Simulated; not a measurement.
Ne VIII, configuration [He] 2s0.5 3d0.5 (fractional occupations, a model configuration). Calculated with a radial shooting solver on a logarithmic mesh with Libxc functionals: scalar-relativistic Kohn-Sham, revPBE, spin-polarised, spherical densities, point nucleus; open shells are filled with parallel spins first.

Normalised radial functions P(r) = r R(r), r in bohr:

```
   r/bohr * 1s down (the largest magnitude, 2.26, reaches the edge; | marks zero)
 0.008573 |           *
  0.01064 |             *
  0.01321 |                *
  0.01639 |                    *
  0.02034 |                        *
  0.02525 |                            *
  0.03133 |                                 *
  0.03889 |                                      *
  0.04826 |                                           *
   0.0599 |                                                *
  0.07434 |                                                    *
  0.09153 |                                                      *
   0.1136 |                                                      *
    0.141 |                                                   *
    0.175 |                                              *
   0.2172 |                                      *
   0.2695 |                            *
   0.3345 |                   *
   0.4151 |          *
   0.5152 |     *
   0.6395 | *
   0.7936 |*
    0.985 *
    1.213 *
    1.505 *
    1.868 *
    2.318 *
    2.877 *
    3.571 *
    4.432 *
```

1s down: eigenvalue -1099.7 eV, 0 radial nodes, <r> = 0.156 bohr, 90 % of the charge inside 0.279 bohr.

The calculation behind this took 0.06 s (wall time) on one thread (processor not recorded).
